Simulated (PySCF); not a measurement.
How exact exchange moves a shielding

Molecule: `CB[AsH2]`, CH$_{6}$AsB.

Geometry (Å), atoms numbered from 1 in this order:
```xyz
9

C    -1.1363   -0.4026   -0.2113
B    -0.0116    0.6056    0.1732
As    1.8980    0.4073   -0.4041
H    -0.8611   -1.1787   -0.9395
H    -2.0642    0.0995   -0.5301
H    -1.3962   -0.9171    0.7359
H    -0.2860    1.6189    0.7781
H     2.0390   -1.0964   -0.2433
H     2.5733    0.7891    0.8993
```

GIAO shieldings (ppm, equivalent atoms averaged) in PySCF on the PBE0-D3(BJ)/def2-SVP geometry, basis pcSseg-2, gas phase, non-relativistic:

| functional | exact exchange (%) | σ(C1) | σ(B2) | σ(As3) |
| --- | --- | --- | --- | --- |
| BLYP | 0 | 154.6 | -18.9 | 1625.9 |
| BP86 | 0 | 158.0 | -14.3 | 1655.2 |
| PBE | 0 | 157.9 | -16.4 | 1664.7 |
| B3LYP | 20 | 159.7 | -13.4 | 1673.0 |
| mPW1PW91 | 25 | 163.7 | -8.7 | 1714.1 |
| BHandHLYP | 50 | 166.2 | -4.6 | 1737.7 |
| HF | 100 | 175.5 | 14.1 | 1840.4 |

(1) Fit each shielding as a line in the percentage of exact exchange.

(2) What does the line predict for PBE0 (25 %), and what does the run give?

Answers

(1) σ(C1) = 157.0 + 0.19 x (rms 1.4 ppm); σ(B2) = -17.2 + 0.30 x (rms 1.9 ppm); σ(As3) = 1648.5 + 1.91 x (rms 14.0 ppm). The functionals also differ in their semilocal parts, which the line can't hold; Hartree–Fock has no correlation at all.

(2) σ(C1): 161.8 predicted, 164.0 computed; σ(B2): -9.7 predicted, -9.2 computed; σ(As3): 1696.2 predicted, 1722.6 computed ppm.

Wall times with 9 atoms in the input: HF/pcSseg-2 NMR shielding, 10 s; B3LYP/pcSseg-2 NMR shielding, 14 s; BHandHLYP/pcSseg-2 NMR shielding, 15 s; PBE0/pcSseg-2 NMR shielding, 16 s; mPW1PW91/pcSseg-2 NMR shielding, 17 s; BP86/pcSseg-2 NMR shielding, 22 s; BLYP/pcSseg-2 NMR shielding, 22 s. They ran on one thread of Arm Neoverse V2 (where recorded). The times give a sense of scale, and aren't a controlled comparison. Some hosts were shared with other jobs, which can slow a run.
